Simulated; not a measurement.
Effect of the nuclear size on neutral fermium, [Rn] 5f12 7s2. All-electron calculation, Dirac Kohn-Sham, BLYP, spin-unpolarised, spherical densities, finite nucleus; open shells are shared between the two j in proportion to 2j + 1; Fermi nuclear charge, rms radius 5.89 fm. Program: a radial shooting solver on a logarithmic mesh with Libxc functionals. The rms radius is varied about that value; shifts are against it.

rms radius (fm)  total energy shift (eV)  density at nucleus (e/bohr^3)  1s1/2 shift (meV)  2s1/2 shift (meV)  6s1/2 shift (meV)  6p1/2 shift (meV)  7s1/2 shift (meV)  5f7/2 shift (meV)  7p1/2 (empty) shift (meV)
5.0672                              -209                      1.351e+07             -78500             -14500              -49.1             -0.495              -2.09               6.78                       1.19
5.5615                             -83.7                      1.267e+07             -31500              -5810              -19.7             -0.203             -0.839               2.72                      0.477
5.8852                                 0                      1.218e+07              0.000              0.000              0.000              0.000              0.000              0.000                      0.000
6.1736                              75.8                      1.178e+07              28500               5260               17.8              0.188              0.760              -2.47                     -0.432
6.8916                               269                      1.091e+07             101000              18700               63.3              0.688               2.70              -8.76                      -1.53

Slopes of the eigenvalues against <r^2> in GHz/fm^2, as finite differences over the two radii next to the reference (eigenvalue slopes, not the field-shift constants of lines): 1s1/2 2020000, 2s1/2 372000, 6s1/2 1260, 6p1/2 13.2, 7s1/2 53.8, 5f7/2 -175, 7p1/2 (empty) -30.6.

Time and hardware: 5 timed runs behind this took 0.21 to 0.22 s of wall time each (median 0.22 s), on one thread of Arm Neoverse V2. The hosts were shared with other jobs, which can slow a run.
